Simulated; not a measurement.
`O[SiH](F)[SiH2]F` + H₂Te → `O[SiH](F)[TeH]` + `F[SiH3]` at 298.15 K and 1 bar (cleavage of the Si–Si bond).

Calculated with an electronic-structure code (gas phase, PBE0-D4/def2-TZVP geometries, no zero-point term in ΔE). CCSD(T)/CBS is the MP2 limit (def2-TZVPP, def2-QZVPP) plus CCSD(T) − MP2 in def2-TZVPP, frozen cores. This one scheme is used for every species. def2 core potentials past Kr. For Te outer-core shells are correlated without core-valence functions, which leaves a few kJ/mol of doubt a bond. Each species was taken in one conformer, which may not be the lowest.

```
           species  CCSD(T)/CBS energy (Eh)  H − E (kJ/mol)  S (J/(mol·K))
`O[SiH](F)[SiH2]F`               -855.49429           144.1          362.9
              H₂Te               -268.91024            41.3          228.4
  `O[SiH](F)[TeH]`               -733.71271           107.1          345.2
         `F[SiH3]`               -390.72345            82.6          238.5
```

H − E and S are ideal-gas, rigid-rotor, harmonic terms from PBE0-D4/def2-TZVP, for one conformer and one mirror image of each species. 1 Eh = 2625.50 kJ/mol, R = 8.31446 J/(mol·K).

Q: By hand: ΔE, ΔH, ΔS and ΔG.

A: ΔE = (-733.71271) + (-390.72345) − (-855.49429) − (-268.91024) = -0.03163 Eh = -83.0 kJ/mol. Δ(H − E) = 107.1 + 82.6 − 144.1 − 41.3 = 4.3, so ΔH = -78.7 kJ/mol. ΔS = 345.2 + 238.5 − 362.9 − 228.4 = -7.6 J/(mol·K). ΔG = -78.7 − 298.15 × (-7.6)/1000 = -76.4 kJ/mol.

Q: By hand: the equilibrium constant, and the temperature at which ΔG would vanish if ΔH and ΔS stayed fixed.

A: log₁₀ K = −ΔG/(RT ln 10) = 13.4. ΔG = 0 at ΔH/ΔS = 10355 K, far beyond where these terms or the molecules hold.

The number of gas molecules stays the same, so ΔS is small and ΔH decides. A doubt of 5 kJ/mol in ΔE shifts log₁₀ K by 0.9 here. Other conformers and mirror images would add mixing entropy, several J/(mol·K) or more a flexible species. Modes under 60 cm⁻¹, often nearly free rotors, make the harmonic entropy too high. These are equilibria of isolated gas molecules and say nothing of rates. Largest T1 diagnostic: 0.012 (customary marks: 0.02 for closed shells, 0.045 for open ones).

Wall-clock times of runs on species here (3 to 9 atoms): PBE0-D4/def2-TZVPP single point (4 runs), 0.25 to 3.2 s each on 2 to 4 threads; CCSD(T)/def2-QZVPP single point (2 runs), 3 to 13 s each on 2 threads; MP2/def2-QZVPP single point (2 runs), 12 to 18 s each on 2 to 4 threads; PBE0-D4/def2-TZVP relaxation (4 runs), 1.4 to 43 s each on 2 to 4 threads; PBE0-D4/def2-TZVP vibrational analysis (4 runs), 1.5 s to 1.7 min each on 2 to 4 threads; CCSD(T)/def2-TZVPP single point (4 runs), 0.75 s to 2.3 min each on 2 to 4 threads. The processor was Arm Neoverse V2 (where recorded). Some hosts were shared, so the times are rough. The program was a development build.
